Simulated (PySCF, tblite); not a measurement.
Isomers of C4H8OSi2, one GFN2-xTB conformer each. Single-point energies are computed at PBE0/pcSseg-1 (PySCF, gas phase, no added dispersion term), electronic only.

```json
{"SMILES": "[SiH3]OC1=CC=C[SiH2]1", "GFN2-xTB relative energy (kJ/mol)": "64.6"}
{"SMILES": "C#C[C@@H]1C[SiH2]O[SiH2]1", "GFN2-xTB relative energy (kJ/mol)": "0.0"}
{"SMILES": "C=C1[SiH2]C=CO[SiH2]1", "GFN2-xTB relative energy (kJ/mol)": "109.8"}
```

Conformers: `[SiH3:1][O:2][C:3]1=[CH:4][CH:5]=[CH:6][SiH2:7]1` with Si1–O2–C3–C4 180°; `[CH:1]#[C:2][C@@H:3]1[CH2:4][SiH2:5][O:6][SiH2:7]1` with C2–C3–C4–Si5 -157°, C3–C4–Si5–O6 23°, C4–Si5–O6–Si7 -6°, Si5–O6–Si7–C3 -10°; `[CH2:1]=[C:2]1[SiH2:3][CH:4]=[CH:5][O:6][SiH2:7]1` with C1–C2–Si3–C4 168°, C2–Si3–C4–C5 5°, C4–C5–O6–Si7 6°, C5–O6–Si7–C2 -14°.

Problem. What does PBE0/pcSseg-1 give for the same structures?

Solution. 
| SMILES | PBE0/pcSseg-1 E (Eh) | PBE0/pcSseg-1 (kJ/mol) | GFN2-xTB (kJ/mol) | point group |
| --- | --- | --- | --- | --- |
| C#C[C@@H]1C[SiH2]O[SiH2]1 | -810.88682 | 0.0 | 0.0 | C1 |
| C=C1[SiH2]C=CO[SiH2]1 | -810.87623 | 27.8 | 109.8 | C1 |
| [SiH3]OC1=CC=C[SiH2]1 | -810.85303 | 88.7 | 64.6 | Cs |

Both levels put the same isomer lowest; measured from each level's own lowest isomer, the values differ by up to 82.0 kJ/mol (C=C1[SiH2]C=CO[SiH2]1: 109.8 against 27.8). As drawn, the lowest has a C≡C bond, which the highest lacks; the highest has a C=C bond outside aromatic rings, which the lowest lacks.

Problem. Which frontier levels, dipoles and rotational constants go with these structures?

Solution. 
| SMILES | HOMO (eV, PBE0/pcSseg-1) | LUMO (eV) | dipole (D) | A, B, C (MHz) |
| --- | --- | --- | --- | --- |
| C#C[C@@H]1C[SiH2]O[SiH2]1 | -7.37 | 0.22 | 0.98 | 3434, 1325, 1015 |
| C=C1[SiH2]C=CO[SiH2]1 | -6.94 | -1.10 | 0.82 | 2336, 1985, 1109 |
| [SiH3]OC1=CC=C[SiH2]1 | -6.08 | -1.33 | 0.82 | 4242, 1124, 907.4 |

Problem. What happens when harmonic zero-point energies from GFN2-xTB frequencies are added?

Solution. 
```tsv
SMILES	ZPE (kJ/mol)	electronic (kJ/mol)	with ZPE (kJ/mol)
C#C[C@@H]1C[SiH2]O[SiH2]1	264.6	0.0	0.0
C=C1[SiH2]C=CO[SiH2]1	263.2	27.8	26.4
[SiH3]OC1=CC=C[SiH2]1	257.5	88.7	81.6
```

The zero-point energies span 7.1 kJ/mol. The order is unchanged.

Wall times with 15 atoms in the input: PBE0/pcSseg-1 NMR shielding in PySCF (3 runs), 15 to 78 s each. They ran on one thread of various AMD EPYC and Intel Xeon processors. The hosts were shared with other jobs.
